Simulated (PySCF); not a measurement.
**Optical rotation: `O=CO[C@H]1SC[C@H]1[SiH3]`, C$_{4}$H$_{8}$O$_{2}$SSi**

Geometry:
| atom | x (Å) | y (Å) | z (Å) |
| --- | --- | --- | --- |
| O1 | 3.165 | -0.167 | -1.206 |
| C2 | 2.642 | 0.523 | -0.386 |
| O3 | 1.396 | 0.422 | 0.061 |
| C4 | 0.572 | -0.610 | -0.437 |
| S5 | 0.314 | -1.983 | 0.753 |
| C6 | -1.389 | -1.460 | 0.335 |
| C7 | -0.897 | -0.216 | -0.408 |
| Si8 | -1.113 | 1.402 | 0.586 |
| H9 | 3.123 | 1.375 | 0.121 |
| H10 | 0.978 | -0.984 | -1.382 |
| H11 | -1.998 | -1.284 | 1.219 |
| H12 | -1.867 | -2.206 | -0.298 |
| H13 | -1.324 | -0.123 | -1.409 |
| H14 | -2.565 | 1.577 | 0.694 |
| H15 | -0.534 | 1.248 | 1.915 |
| H16 | -0.511 | 2.496 | -0.170 |

The calculation used TDDFT PBE0/def2-SVPD circular dichroism and optical rotation, one conformer, gas phase in PySCF 2.14.0. Geometry: GFN2-xTB.

The molecule is flexible and this is one conformer; a measurement averages over conformers. States above about 6.9 eV (minus the energy of the highest occupied orbital) lie near or above the ionisation threshold and depend on the basis.

Stereocentres: C4 S, C7 R.

**Question.** Give the optical rotatory dispersion at 633, 589.3, 546, 436, 405, 365, 355 nm.

**Answer.** [α] in deg dm⁻¹ (g/mL)⁻¹:
```
λ (nm)  origin-invariant length gauge  modified velocity gauge  length gauge (centre of mass)  isotropic polarisability (au)
   633                         +184.5                   +178.1                         +182.9                          100.7
 589.3                         +216.5                   +209.1                         +214.6                          101.2
   546                         +257.6                   +248.8                         +255.3                          101.7
   436                         +442.5                   +428.4                         +438.4                          103.8
   405                         +535.9                   +519.8                         +530.9                          104.8
   365                         +717.1                   +699.0                         +710.4                          106.6
   355                         +780.2                   +762.1                         +772.9                          107.1
```

**Question.** And for the mirror image at 589.3 nm?

**Answer.** -216.5 deg dm⁻¹ (g/mL)⁻¹ (origin-invariant length gauge): the same size and the opposite sign.

**Question.** What is the molar rotation [Φ] = [α]·M/100 of the geometry above at 589.3 nm?

**Answer.** With M = 148.25 g/mol, +321.0 deg cm² dmol⁻¹ (origin-invariant length gauge).

The first excitation lies at 4.59 eV (270 nm) with R = +3.5 × 10⁻⁴⁰ esu² cm² (velocity form).

A run of the PySCF calculation behind this (16 atoms in its input) took 90 s (wall time) on one thread of Intel Xeon 6975P-C, with a peak memory of 1 GiB. The host was shared, so the time is rough.
